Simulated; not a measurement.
Reaction (redistribution): `O[SiH]([SiH3])[GaH2]` + `C[CH](C)[GeH3]` → `O[SiH]([SiH3])[GeH3]` + `C[CH](C)[GaH2]`

Gas-phase electronic energies from the program, PBE0-D4/def2-TZVP geometries. CCSD(T)/CBS is the MP2 limit (def2-TZVPP, def2-QZVPP) plus CCSD(T) − MP2 in def2-TZVPP, frozen cores. DFT in def2-TZVPP. B3LYP here is the variant with VWN-RPA as its local correlation; programs differ in this. For Ga, Ge outer-core shells are correlated without core-valence functions, which leaves a few kJ/mol of doubt a bond. Scalar relativity is left out up to krypton. One conformer a species, not always the lowest.

(1) Is it downhill or uphill in electronic energy at CCSD(T)/CBS, and by how much? (Estimate.)

(2) What do these levels give: B3LYP-D4, ωB97X-V, ωB97M-V, PBE, r2SCAN, B3LYP, HF/def2-TZVPP, MP2/def2-TZVPP, SCS-MP2/def2-TZVPP, CCSD/def2-TZVPP, HF/CBS(def2), CCSD/CBS(def2)? (Estimate.)

Largest T1 diagnostic among the species: 0.014.

Answers

(1) The program gave: Uphill: ΔE = +0.04 eV.

(2) Computed: B3LYP-D4 0.04, ωB97X-V 0.04, ωB97M-V 0.04, PBE 0.05, r2SCAN 0.04, B3LYP 0.04, HF/def2-TZVPP 0.06, MP2/def2-TZVPP 0.04, SCS-MP2/def2-TZVPP 0.05, CCSD/def2-TZVPP 0.06, HF/CBS(def2) 0.06, CCSD/CBS(def2) 0.04 eV.

Wall-clock times of runs on species here (11 to 14 atoms): PBE0-D4/def2-TZVPP single point (4 runs), 3 to 10 s each on 2 to 4 threads; CCSD(T)/def2-TZVPP single point (4 runs), 7 s to 4.6 min each on 2 to 4 threads, plus one NVIDIA H100 GPU for one of the runs. They ran on Arm Neoverse V1 or Arm Neoverse V2 (where recorded). Some hosts and some GPUs were shared, and the program was a development build.
